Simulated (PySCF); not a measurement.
PySCF was given this input:
```python
from pyscf import gto, scf, cc

mol = gto.M(
    atom='''
Cl   -1.616614   -1.230963    0.932749
B    -0.926728   -0.086481   -0.070011
Cl   -1.658216    0.925362   -1.180152
B     0.926728    0.086481    0.070011
Cl    1.816168   -0.894556   -0.948701
Cl    1.458661    1.200157    1.196103
''',
    basis='sto-3g',
    charge=1,
    spin=1,
    verbose=4,
)

mf = scf.UHF(mol)
mf.kernel()

mycc = cc.CCSD(mf)
mycc.kernel()
et = mycc.ccsd_t()
print('E(CCSD(T)) = %.10f' % (mycc.e_tot + et))
```

Task: What total energy does CCSD(T)/STO-3G in PySCF give?

Result: -1867.0219 Eh

Task: What is the computed SCF-reference HOMO energy (CCSD(T)/STO-3G)?

Result: -16.82 eV

Task: Predict the number of basis functions from CCSD(T)/STO-3G.

Result: 46

Task: What nuclear repulsion energy does CCSD(T)/STO-3G give?

Result: 431.9235 Eh

Task: Predict the SCF-reference Mulliken (on the basis functions themselves) charges in atom order from CCSD(T)/STO-3G.

Result: Cl1 0.06, B2 0.39, Cl3 0.06, B4 0.39, Cl5 0.06, Cl6 0.06

Task: Estimate the coupled-cluster correlation energy (without the perturbative part) that CCSD(T)/STO-3G returns for this input.

Result: -0.1534 Eh

These values belong to the state on which the SCF converged, which isn't shown to be the lowest.
